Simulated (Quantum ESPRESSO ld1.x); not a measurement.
Results of a calculation; reference values are marked as such.
Q: The aim is the mendelevium ion Md3+ in [Rn] 5f12. What will ld1.x (Quantum ESPRESSO 7.5) do with this input?

```
 &input
    zed=101.0,
    iswitch=1,
    rel=1,
    dft='PBESOL',
    config='[Rn] 5f12',
    verbosity='high',
    dx=0.002,
    prefix='ld1',
    max_out_wfc=37,
    file_charge='ld1.rho',
 /
```

A: Refused. The program stops in do_mesh with "ndmx is too small": the mesh holds 3500 points at most, so dx, xmin and rmax must fit that.

Output (excerpt):

```
     Program LD1 v.7.5 starts

 %%%%%%%%%%%%%%%%%%%%%%%%%%%%%%%%%%%%%%%%%%%%%%%%%%%%%%%%%%%%%%%%%%%%%%%%%%%%%%
     Error in routine do_mesh (1):
     ndmx is too small
 %%%%%%%%%%%%%%%%%%%%%%%%%%%%%%%%%%%%%%%%%%%%%%%%%%%%%%%%%%%%%%%%%%%%%%%%%%%%%%

     stopping ...
```

Run on one thread of a shared host, so times are rough (Intel(R) Xeon(R) Processor @ 2.60GHz): 0.49 s of CPU time, 0.58 s wall.
